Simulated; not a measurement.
Gd XX, 45 electrons, occupied as [Kr] 4d9.

Calculated with a radial shooting solver on a logarithmic mesh with Libxc functionals: scalar-relativistic Kohn-Sham, PBE, spin-unpolarised, spherical densities, point nucleus.

Energy parts (eV):
part                      energy
total                 -303160.84
kinetic                325838.91
electron-nucleus      -717307.15
Hartree                 94585.93
exchange-correlation    -6278.53

Orbitals (lengths in bohr, moments of r in powers of bohr):
orbital	occ.	eigenvalue (eV)	<r^4>	<1/r>	<r^2>
1s	2	-50586.79	1.140e-06	71.67	0.0006547
2s	2	-8756.075	0.0001816	16.62	0.01028
2p	6	-7844.284	0.0001357	15.52	0.008285
3s	2	-2317.607	0.006950	6.112	0.06795
3p	6	-2035.127	0.007264	5.746	0.06806
3d	10	-1663.150	0.005765	5.450	0.05708
4s	2	-820.1577	0.1432	2.687	0.3180
4p	6	-722.6037	0.1740	2.506	0.3476
4d	9	-587.9721	0.2182	2.289	0.3806

The highest occupied level is 4d at -587.97 eV. Summed over all electrons, <r^2> = 7.334 bohr^2, which gives a Langevin (diamagnetic) susceptibility term of -5.81 x 10^-6 cm^3/mol.

The calculation behind this took 0.11 s of wall time on one thread (processor not recorded).
